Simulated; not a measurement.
Values are calculated unless marked as measured or tabulated.
All-electron atom: W2+ in [Xe] 4f14 5d4.

Code: a radial shooting solver on a logarithmic mesh with Libxc functionals. Model: Dirac Kohn-Sham, PW91, spin-unpolarised, spherical densities, point nucleus; open shells fill j = l - 1/2 first.

Energy parts (eV):
| part | energy |
|---|---|
| total | -439917.76 |
| kinetic | 495763.47 |
| electron-nucleus | -1097835.31 |
| Hartree | 171035.13 |
| exchange-correlation | -8881.04 |

Orbitals (lengths in bohr, moments of r in powers of bohr; <r^-3> diverges for s and p1/2):
| orbital | occ. | eigenvalue (eV) | <r^-3> |
|---|---|---|---|
| 1s1/2 | 2 | -69421.41 | - |
| 2s1/2 | 2 | -11986.48 | - |
| 2p1/2 | 2 | -11462.44 | - |
| 2p3/2 | 4 | -10109.17 | 16330 |
| 3s1/2 | 2 | -2772.303 | - |
| 3p1/2 | 2 | -2539.090 | - |
| 3p3/2 | 4 | -2246.471 | 3693 |
| 3d3/2 | 4 | -1854.085 | 638.5 |
| 3d5/2 | 6 | -1790.460 | 543.1 |
| 4s1/2 | 2 | -584.1929 | - |
| 4p1/2 | 2 | -487.5063 | - |
| 4p3/2 | 4 | -419.6655 | 856.8 |
| 4d3/2 | 4 | -260.9579 | 129.8 |
| 4d5/2 | 6 | -248.4602 | 108.0 |
| 4f5/2 | 6 | -49.9636 | 19.63 |
| 4f7/2 | 8 | -47.7254 | 18.69 |
| 5s1/2 | 2 | -94.5481 | - |
| 5p1/2 | 2 | -65.9787 | - |
| 5p3/2 | 4 | -56.1749 | 121.3 |
| 5d3/2 | 4 | -20.1515 | 8.860 |
| 5d5/2 | 0 | -19.3266 | 7.157 |
| 6s1/2 | 0 | -19.1970 | - |
| 6p1/2 | 0 | -13.7484 | - |
| 6p3/2 | 0 | -12.6975 | 13.35 |

The highest occupied level is 5d3/2 at -20.151 eV. For comparison, the ionisation energy in NIST's Atomic Spectra Database is 26.0 eV (semi-empirical). In exact Kohn-Sham theory the highest level is minus the ionisation energy, but local and semilocal functionals leave it too shallow, through self-interaction and a potential that decays too fast; potentials with the right tail come closer.

Beside tabulated values, note that spin-unpolarised runs miss the spin-polarisation part of the exchange energy of open shells.

Time and hardware: the run behind this took 0.28 s on one thread (processor not recorded).
